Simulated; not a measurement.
Problem. These are the eigenvalues of the occupied orbitals of an atom or ion with whole-number occupations (eV). Calculated with a radial shooting solver on a logarithmic mesh with Libxc functionals: Dirac Kohn-Sham, OLYP, spin-unpolarised, spherical densities, finite nucleus; Fermi nuclear charge, rms radius of each element as measured or else 0.836 A^(1/3) + 0.57 fm.

orbital  eigenvalue
1s1/2     -145763.6
2s1/2     -28261.38
2p1/2     -27388.78
2p3/2     -21232.19
3s1/2     -7348.635
3p1/2     -6938.804
3p3/2     -5485.580
3d3/2     -4841.039
3d5/2     -4563.697
4s1/2     -1976.847
4p1/2     -1784.662
4p3/2     -1388.056
4d3/2     -1084.885
4d5/2     -1014.799
4f5/2     -614.8297
4f7/2     -595.2209
5s1/2     -464.3305
5p1/2     -384.1520
5p3/2     -280.4282
5d3/2     -163.1272
5d5/2     -147.8346
6s1/2      -73.7827
6p1/2      -49.5192
6p3/2      -33.0816
5f5/2      -19.0699
5f7/2      -16.8381
7s1/2      -10.8085

Which element is it, and in what charge state? The configuration may be excited. Open shells, if any, fill j = l - 1/2 first.

Solution. Z = 101, mendelevium, charge +1: Md+ in [Xe] 4f14 5d10 5f13 6s1 6p6 7s2. The list shows which subshells hold electrons but not how many an open one holds; the 1s level, -5356.7 hartree, gives Z - s = 103.5 by -(Z - s)^2/2, which with screening and relativity narrows Z to a few neighbours, and the depths of the outer levels then fix element, charge and occupations together.

The run behind this took 0.21 s of wall time on one thread (processor not recorded).
